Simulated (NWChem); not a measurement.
```
             SMILES    formula       geometry optimised at
-  ----------------  ---------  --------------------------
A  C(=O)/C=N/[SiH3]   C2H5NOSi  B3LYP/6-31G* (spherical d)
B  C[C@@H](N)[SiH3]    C2H9NSi               PBE0/def2-SVP
C    O[SiH2]/C=C/Cl  C2H5ClOSi               PBE0/def2-SVP
D      O=CC[SiH2]Cl  C2H5ClOSi               PBE0/def2-SVP
```

Rank by dipole moment, lowest first, as NWChem gives it at LDA (Slater exchange, VWN5)/def2-TZVP. Flexible species stand in one conformer each, which need not be the lowest.

B (0.24 D), C (1.11 D), A (2.18 D), D (2.47 D)
